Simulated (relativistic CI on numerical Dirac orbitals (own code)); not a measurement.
# Radial parameters of Md31+

These numbers are calculated, not measured: Dirac-Coulomb-Breit CI, KLI orbitals optimised for each configuration, a model potential for QED, unscaled Slater integrals (own radial code, finite nucleus).

Slater integrals F^k, G^k are unscaled and averaged over j, outside the closed core [Kr] 4d10 4f14; ζ comes from projecting the Hamiltonian with its Breit term on Σ l·s of the shell.

- 5s2 5p6 5d2: F^2(5d,5d) = 165270, F^4(5d,5d) = 114580, ζ(5d) = 67887 cm⁻¹; <r>(5d) = 0.629, <r^2>(5d) = 0.4447 (bohr units).
- 5s2 5p6 5d 5f: ζ(5d) = 68069, F^2(5d,5f) = 156740, F^4(5d,5f) = 107470, G^1(5d,5f) = 193780, G^3(5d,5f) = 124990, G^5(5d,5f) = 91695, ζ(5f) = 11585 cm⁻¹; <r>(5d) = 0.629, <r^2>(5d) = 0.4447, <r>(5f) = 0.6728, <r^2>(5f) = 0.513 (bohr units).
- 5s2 5p5 5d3: ζ(5p) = 661790, F^2(5d,5d) = 165350, F^4(5d,5d) = 114630, F^2(5p,5d) = 170530, G^1(5p,5d) = 210950, G^3(5p,5d) = 135050, ζ(5d) = 68128 cm⁻¹; <r>(5p) = 0.5779, <r^2>(5p) = 0.3742, <r>(5d) = 0.6286, <r^2>(5d) = 0.4442 (bohr units).

(1) Give the Racah parameters of the d shell in 5s2 5p6 5d2.

Averages of the first 10 configurations, taken without configuration mixing, which lowers the lowest level and can move excited configurations by several eV; other configurations of the list can lie among them:

| Configuration | Parity | States | Average energy above the lowest level (eV) |
| --- | --- | --- | --- |
| 5s2 5p6 5d2 | even | 45 | 29.1 |
| 5s2 5p6 5d 5f | odd | 140 | 206.7 |
| 5s2 5p5 5d3 | odd | 720 | 216.3 |
| 5s2 5p6 5d 5g | even | 180 | 364.4 |
| 5s2 5p6 5d 6s | even | 20 | 234.5 |
| 5s 5p6 5d3 | even | 240 | 392.4 |
| 5s2 5p5 5d2 5f | even | 3780 | 392.2 |
| 5s2 5p6 5d 6p | odd | 60 | 310.2 |
| 5s2 5p6 5f 6s | odd | 28 | 413.3 |
| 5s2 5p5 5d2 5g | odd | 4860 | 550.3 |

Results:

(1) B = F²/49 − 5F⁴/441 = 2074 cm⁻¹ and C = 35F⁴/441 = 9094 cm⁻¹.

Cost: the calculation behind this took 2.8 s on one thread of Arm Neoverse N1. The host was shared with other jobs.
